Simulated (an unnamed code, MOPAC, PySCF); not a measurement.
System: CH3Br2Ge, charge 0, multiplicity 2. SMILES: [CH3][Ge]([Br])[Br]
Coordinates optimised at B3LYP-D3(BJ)/def2-TZVP (unnamed code):
```xyz
7

C     -2.3409    -0.4134     0.0245
Ge    -0.4895    -0.0865    -0.6192
Br     0.8701    -1.7835     0.2751
Br     0.2065     1.9737     0.2745
H     -2.6751    -1.3825    -0.3402
H     -2.3064    -0.4072     1.1134
H     -2.9868     0.3824    -0.3405
```
Charge 0, spin multiplicity 2.

Unscaled harmonic wavenumbers (cm⁻¹) in rising order, each level at the stationary point that it reaches from this structure (no distance between atoms moves by over 0.3 Å); the order of modes can differ between levels, and a negative number is imaginary. B3LYP-D3(BJ)/def2-TZVP (PySCF, at the structure above): 86, 124, 136, 149, 261, 290, 538, 768, 798, 1221, 1441, 1448, 3049, 3146, 3157.

PM3 (MOPAC): 52, 70, 85, 127, 145, 161, 619, 835, 867, 1329, 1384, 1389, 3138, 3139, 3228. Zero-point energy 23.7 against 23.7 kcal/mol; where all levels lie over 400 cm⁻¹, the wavenumbers are on average 1.043 times those of B3LYP-D3(BJ)/def2-TZVP.

PM6 (MOPAC): 43, 87, 111, 133, 239, 283, 652, 838, 862, 1215, 1220, 1264, 2671, 2676, 2766. Zero-point energy 21.5 against 23.7 kcal/mol; where all levels lie over 400 cm⁻¹, the wavenumbers are on average 0.967 times those of B3LYP-D3(BJ)/def2-TZVP.

HF/3-21G (unnamed code): 92, 135, 146, 163, 262, 304, 644, 904, 924, 1462, 1604, 1605, 3199, 3281, 3287. Zero-point energy 25.8 against 23.7 kcal/mol; where all levels lie over 400 cm⁻¹, the wavenumbers are on average 1.121 times those of B3LYP-D3(BJ)/def2-TZVP.

HF/6-31G* with LANL2DZ past Ar (unnamed code): 88, 130, 144, 156, 251, 287, 581, 885, 909, 1406, 1583, 1586, 3225, 3323, 3328. Zero-point energy 25.6 against 23.7 kcal/mol; where all levels lie over 400 cm⁻¹, the wavenumbers are on average 1.099 times those of B3LYP-D3(BJ)/def2-TZVP.
